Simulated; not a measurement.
C$_{2}$H$_{6}$O$_{2}$Si$_{2}$, SMILES `O=CC1([SiH3])O[SiH2]1`, relaxed with RKS PBE-D4/def2-SVP in the Gaussian-basis code of the program from a rough embedded geometry. The force threshold is 0.03 eV/Å; the program also tests the step.

The species carries charge 0 and has multiplicity 1.

Start:

```xyz
12

O     2.093   -0.350   -1.147
C     1.338   -0.978   -0.371
C     0.141   -0.351    0.117
Si   -1.261    0.046   -1.078
O    -0.229   -0.599    1.473
Si    0.358    0.965    1.403
H     1.490   -1.995   -0.034
H    -1.540   -1.210   -1.855
H    -0.800    1.104   -2.032
H    -2.454    0.446   -0.442
H     1.622    1.025    2.196
H    -0.759    1.897    1.770
```

Q: How much energy does the relaxation release, and in how many steps? (Best estimate.)

A: Computed: 75.00 kJ/mol, in 12 steps, 2 of them rejected.

Q: Which bonds change most? (An estimate is asked.)

A: The calculation gave: Si4–H10 from 1.410 to 1.504 Å; C3–O5 from 1.427 to 1.487 Å; C2–H7 from 1.082 to 1.133 Å; C2–C3 from 1.437 to 1.486 Å.

Q: Give the relaxed structure. (Estimate.)

A: Computed: 
```xyz
12

O     1.701   -0.854   -1.584
C     1.369   -0.909   -0.411
C     0.125   -0.283    0.109
Si   -1.227    0.079   -1.193
O    -0.313   -0.781    1.440
Si    0.277    0.806    1.620
H     1.984   -1.451    0.371
H    -1.593   -1.181   -1.923
H    -0.764    1.128   -2.160
H    -2.423    0.597   -0.442
H     1.579    0.949    2.336
H    -0.716    1.899    1.837
```
